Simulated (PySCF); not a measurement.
**Unknown compound**

The spectra below were simulated for a compound C$_{4}$H$_{7}$N$_{3}$.

¹H NMR (300 MHz, computed): δ 10.75 (br s, 1H), 7.59 (s, 1H), 2.85 (q, 2H), 1.26 (t, 3H).

¹³C{¹H} NMR (computed): δ 155.3 (C), 137.0 (CH), 23.6 (CH2), 20.4 (CH3).

[PySCF: NMR shieldings at PBE0/pcSseg-1/GIAO; geometry: GFN2-xTB; one averaged value for each set of equivalent atoms; one computed conformer; no relativistic terms; in vacuum]

Shifts are taken against calculated references (same method and geometry level): ¹H and ¹³C against TMS.

**Question.** Choose the structure that fits.
A. Cc1cnnn1C
B. CCn1nccn1
C. CCc1cn[nH]n1

**Answer.** C. 

1. Rings plus π bonds: 3 (1 ring in the answer).
2. 4 carbon signals for 4 carbons: no two carbons are equivalent.
3. Carbon types of the structure: 1 × C, 1 × CH, 1 × CH2, 1 × CH3, leaving 1 H on heteroatoms.
4. δC 155.3: substituted aromatic carbon next to a ring nitrogen.
5. δC 137.0: aromatic CH next to a ring nitrogen.
6. δC 23.6: sp3 CH2 on an aromatic ring; aliphatic region, no heteroatom directly attached.
7. δH 10.75: hydrogen on a pyrrole-type ring nitrogen; exchangeable, gas-phase position.
8. δH 7.59: hydrogen on an aromatic CH next to a ring nitrogen; the ring current deshields protons in the ring plane.

The others: CCn1nccn1 would give 3 carbon signals, not 4; Cc1cnnn1C has carbons computed at 138.2, 137.3, 34.6, 10.9, with a different DEPT pattern.

Exchangeable OH/NH protons stand at their gas-phase positions; hydrogen bonding in a real sample shifts them, mostly to higher δ. Shifts are as computed. Against solution values, carbons near 30 ppm lie about +3 ppm off and those near 130 ppm about +5 ppm. Of 1211 compounds with measured shifts, 218 miss one by over three times the rms of a fit or turn the order of signals round; such compounds aren't used in these exercises. Multiplicities follow the n + 1 count of equivalent neighbours, as no J values were calculated; m marks all less simple cases, F and P coupling included.

Run times: 3 timed runs behind this (PBE0/pcSseg-1 NMR shielding; inputs of 14 atoms) took 15 to 47 s of wall time each, on one thread of Arm Neoverse V1 or Intel Xeon Platinum 8488C (where recorded). Some hosts were shared, so the times are rough.
